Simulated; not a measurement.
An input meant for GaH2(CCH) (C₂H₃Ga) (charge 0, singlet).

```yaml
crystal:
  periodic: [false, false, false]
  atoms:
    - {symbol: Ga, position_ang: [0.650879, 1.127007, 0.008471]}
    - {symbol: H, position_ang: [2.217535, 1.069738, 0.053020]}
    - {symbol: H, position_ang: [-0.178597, 2.457546, -0.027162]}
    - {symbol: C, position_ang: [-0.311438, -0.536267, -0.003125]}
    - {symbol: C, position_ang: [-0.921083, -1.594272, -0.011823]}
    - {symbol: H, position_ang: [-1.457296, -2.523752, -0.019391]}
basis:
  gaussian: {orbitals: STO-3G, final_grid: {core_spheres: 1, valence_spheres: 1, degree: 5}}
hamiltonian: {xc: {name: r2SCAN}}
accuracy: high
scf: {lower_state_search: light}
output: {forces: true}
```

```sh
$ dft run in.yaml --threads 4 --pin off --events-out ev --progress --plain --max-ram 3916MiB
```

Output, abridged:

```
Functional definition: r2SCAN
482 factors; integrals over basis functions are off by at most 3.3e-9 eV
mean field evaluation 1: about -52687.4716 eV, gradient 3.6e2 eV
mean field evaluation 2: about -53393.4388 eV, gradient 7.8e1 eV
mean field evaluation 4: about -53080.0855 eV, gradient 1.7e2 eV
mean field evaluation 8: about -53451.8171 eV, gradient 2.0e2 eV
mean field evaluation 16: about -53864.3624 eV, gradient 1.1e0 eV
mean field evaluation 32: about -53755.8845 eV, gradient 1.3e2 eV
mean field -53864.44689991 eV, -1979.4819129381 hartree, gradient 2.9e-8 eV, S^2 0.000000; 2 other end points of the search recorded, 0 dependent functions left out
reference -53864.44690004 eV, -1979.4819129432 hartree; 23, 23 occupied and 8, 8 virtual orbitals, 482 factors
Total energy: -53864.44690004 eV, -1979.4819129432 hartree
Atom 0 at     0.650879     1.127007     0.008471 Å, force    -2.698428    -4.636062    -0.156459 eV/Å
Atom 1 at     2.217535     1.069738     0.053020 Å, force    -0.963881     1.093665     0.017372 eV/Å
Atom 2 at    -0.178597     2.457546    -0.027162 Å, force     1.442239    -0.304699     0.098028 eV/Å
Atom 3 at    -0.311438    -0.536267    -0.003125 Å, force    -5.258978    -9.103228    -0.100631 eV/Å
Atom 4 at    -0.921083    -1.594272    -0.011823 Å, force     7.599063    13.157972     0.133796 eV/Å
Atom 5 at    -1.457296    -2.523752    -0.019391 Å, force    -0.120015    -0.207648     0.007893 eV/Å
Dipole moment:     0.076865     0.116900     0.001767 e Å
```

Q: What is wrong with this run?

A: The integration grid is far too coarse. The run converged. The result belongs to that input, not to the species as meant.

Cost: the run behind this (6 atoms in its input) took 0.81 s (wall time) on 4 threads of Arm Neoverse V1. The host was shared, and the program was a development build.
